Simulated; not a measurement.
Ideal-gas functions of `CO[SiH2]Br` at 600 K and 1 bar, from a frequency run at PBE0-D4/def2-TZVP.

Molar mass 141.04 g/mol, point group C1 (symmetry number 1), electronic degeneracy 1, moments of inertia 65.748, 287.818, 337.256 u Å². Harmonic wavenumbers (cm⁻¹, unscaled): 79, 91, 179, 273, 426, 610, 734, 792, 881, 946, 1155, 1183, 1216, 1480, 1493, 1498, 2235, 2285, 3027, 3096, 3136.

Use S(trans) = R[1.5 ln M + 2.5 ln T − 1.1517]; rotational temperatures θ = 24.2544 K / I; S(rot) = R[ln(√π/σ · √(T³/θAθBθC)) + 1.5]; for each mode x = 1.438777 ν̃/T, S = R[x/(eˣ − 1) − ln(1 − e⁻ˣ)] and H = RT x/(eˣ − 1); 1 cm⁻¹ = 0.0119627 kJ/mol; R = 8.31446 J/(mol·K).

Task: By hand: the entropy, in J/(mol·K).

Result: Translation 185.1. Rotation: θ = 0.3689, 0.0843, 0.0719 K, giving 122.4. Vibration, mode by mode: 22.16, 20.99, 15.41, 11.98, 8.49, 5.86, 4.61, 4.13, 3.49, 3.08, 2.08, 1.97, 1.85, 1.12, 1.09, 1.08, 0.25, 0.23, 0.05, 0.04, 0.04, in all 110.0. Electronic 0.0. Sum 417.5 J/(mol·K).

Task: By hand: H − E and G − E in kJ/mol, counted from the electronic energy.

Result: Zero-point energy ½ × 26815 × 0.0119627 = 160.4; thermal vibration 32.3; translation, rotation and pV give 4 RT = 20.0. H − E = 212.7 kJ/mol, and G − E = 212.7 − 600 × 417.5/1000 = -37.8 kJ/mol.

Vibration gives 26 % of the entropy, 43.1 J/(mol·K) of it from the modes under 150 cm⁻¹: soft modes count most, and the harmonic formula is weakest for them. The sum counts one conformer and one mirror image; others add a mixing term.

Wall-clock times of runs on this molecule (9 atoms): PBE0-D4/def2-TZVP relaxation, 32 s; PBE0-D4/def2-TZVP vibrational analysis, 90 s. They ran on 4 threads of Intel Xeon Platinum 8488C. The hosts were shared, and the program was a development build.
